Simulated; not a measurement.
Reactions of C₃H₇NSi, SMILES `C[SiH](C)C#N`.

Isolated molecules relaxed with PBE0-D4/def2-TZVP; ΔE leaves out vibrations. CCSD(T)/CBS is the MP2 limit (def2-TZVPP, def2-QZVPP) plus CCSD(T) − MP2 in def2-TZVPP, frozen cores. This one scheme is used for every species, atoms too. DFT in def2-TZVPP. Open shells (•) are unrestricted, without spin–orbit coupling. Spin–orbit coupling would lower the free atoms: a little for C, Si. def2 core potentials past Kr. Bonds to Br, I are less sure, by a few kJ/mol each and by 10 to 20 or more in all where they break to atoms, as the def2 sets lack core-valence functions. Scalar relativity is left out up to krypton. Each species was taken in one conformer, which may not be the lowest.

```csv
reaction,CCSD(T)/CBS(def2) (kcal/mol)
`C[SiH](C)C#N` + `[CH3][Al]([SH])[Cl]` → `C[S][Al]([CH3])[Cl]` + `C[SiH2]C#N`,16.2
`C[SiH](C)C#N` + H₂ → `C[SiH2]C#N` + CH₄,-4.4
`C[SiH](C)C#N` → `[CH3]`• + `C[SiH]C#N`•,96.6
`C[SiH](C)C#N` + HI → `C[SiH](C)I` + `C#N`,?
`C[SiH](C)C#N` + H₂S → `C[SiH](S)C#N` + CH₄,?
`C[SiH](C)C#N` + H₂ → `C[SiH2]C` + `C#N`,8.2
`C[SiH](C)C#N` → 3 C• + 7 H• + N• + Si•,1143.5
`C[SiH](C)C#N` + `BN` → `BN[SiH](C)C` + `C#N`,?
`C[SiH](C)C#N` + H–F → `C[SiH](F)C#N` + CH₄,-31.7
`C[SiH](C)C#N` + HBr → `C[SiH](C)Br` + `C#N`,-13.5
```

(1) Fill in the missing values. (Estimate.)

Largest T1 diagnostic: 0.022, for `C[SiH]C#N`•.

Results:

(1) Computed: `C[SiH](C)C#N` + HI → `C[SiH](C)I` + `C#N`: -11.7 kcal/mol; `C[SiH](C)C#N` + H₂S → `C[SiH](S)C#N` + CH₄: -13.9 kcal/mol; `C[SiH](C)C#N` + `BN` → `BN[SiH](C)C` + `C#N`: +0.8 kcal/mol.

Wall-clock times of runs on species here (2 to 15 atoms): PBE0-D4/def2-TZVPP single point (20 runs), 0.05 to 4.1 s each; PBE0-D4/def2-TZVP vibrational analysis (19 runs), 0.15 s to 3.4 min each. They ran on 2 to 4 threads of various AMD EPYC, Arm Neoverse and Intel Xeon processors (where recorded). Some hosts were shared with other jobs. The program was a development build.
